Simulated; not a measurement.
Reactions of C$_{6}$H$_{16}$AlN, SMILES `C[CH](C)[Al]([NH2])[CH](C)C`.

Gas-phase electronic energies from the program, PBE0-D4/def2-TZVP geometries. CCSD(T)/CBS is the MP2 limit (def2-TZVPP, def2-QZVPP) plus CCSD(T) − MP2 in def2-TZVPP, frozen cores. This one scheme is used for every species, atoms too. For atomizations the MP2-based limit and the directly extrapolated one differ by several kJ/mol either way, and by 10 to 25 for some Ge, Se and Sn compounds, so smaller differences from it don't rank the levels. Functionals use def2-TZVPP. B3LYP here is the variant with VWN-RPA as its local correlation; programs differ in this. No spin–orbit coupling; open shells (•) take unrestricted orbitals. Spin–orbit coupling would lower the free atoms: a little for Al, C. def2 core potentials past Kr. Bonds to Cd are less sure, by a few kJ/mol each and by 10 to 20 or more in all where they break to atoms, as the def2 sets lack core-valence functions. Each species was taken in one conformer, which may not be the lowest.

```json
{"reaction": "`C[CH](C)[Al]([NH2])[CH](C)C` → Al• + 6 C• + 16 H• + N•", "B3LYP-D4 (kcal/mol)": "2199.5", "CCSD/CBS(def2) (kcal/mol)": "2170.5", "CCSD(T)/CBS(def2) (kcal/mol)": "2196.6"}
{"reaction": "`C[CH](C)[Al]([NH2])[CH](C)C` + `CCS` → `CCSC(C)C` + `C[CH](C)[AlH][NH2]`", "B3LYP-D4 (kcal/mol)": "3.6", "CCSD/CBS(def2) (kcal/mol)": "3.1", "CCSD(T)/CBS(def2) (kcal/mol)": "2.9"}
{"reaction": "`C[CH](C)[Al]([NH2])[CH](C)C` + H₂ → `C[CH2][Al]([NH2])[CH](C)C` + CH₄", "B3LYP-D4 (kcal/mol)": "-19.2", "CCSD/CBS(def2) (kcal/mol)": "-19.4", "CCSD(T)/CBS(def2) (kcal/mol)": "-18.3"}
{"reaction": "`C[CH](C)[Al]([NH2])[CH](C)C` + `OCCCF` → `COCCCF` + `C[CH2][Al]([NH2])[CH](C)C`", "B3LYP-D4 (kcal/mol)": "5.4", "CCSD/CBS(def2) (kcal/mol)": "6.8", "CCSD(T)/CBS(def2) (kcal/mol)": "7.2"}
{"reaction": "`C[CH](C)[Al]([NH2])[CH](C)C` + ethane → `C[CH2][Al]([NH2])[CH](C)C` + propane", "B3LYP-D4 (kcal/mol)": "-2.0", "CCSD/CBS(def2) (kcal/mol)": "-2.6", "CCSD(T)/CBS(def2) (kcal/mol)": "-2.2"}
{"reaction": "`C[CH](C)[Al]([NH2])[CH](C)C` + `[OH][Cd][OH]` → `CC(C)[O][Cd][OH]` + `C[CH](C)[AlH][NH2]`", "B3LYP-D4 (kcal/mol)": "9.8", "CCSD/CBS(def2) (kcal/mol)": "11.0", "CCSD(T)/CBS(def2) (kcal/mol)": "11.2"}
```

Largest T1 diagnostic: 0.018, for Al•.

Wall-clock times of runs on species here (2 to 24 atoms): PBE0-D4/def2-TZVPP single point (13 runs), 0.05 to 31 s each on 2 to 8 threads, plus one NVIDIA H100 GPU for 5 of the runs; CCSD(T)/def2-QZVPP single point (3 runs), 0.15 s to 4.8 min each on 2 threads; CCSD(T)/def2-TZVPP single point (13 runs), 0.1 s to 5 min each on 2 to 8 threads, plus one NVIDIA H100 GPU for 5 of the runs; PBE0-D4/def2-TZVP vibrational analysis (9 runs), 0.15 s to 3.3 min each on 2 to 8 threads, plus one NVIDIA H100 GPU for 2 of the runs. They ran on various AMD EPYC, Arm Neoverse and Intel Xeon processors (where recorded). Some hosts and some GPUs were shared, so the times are rough. The program was a development build.
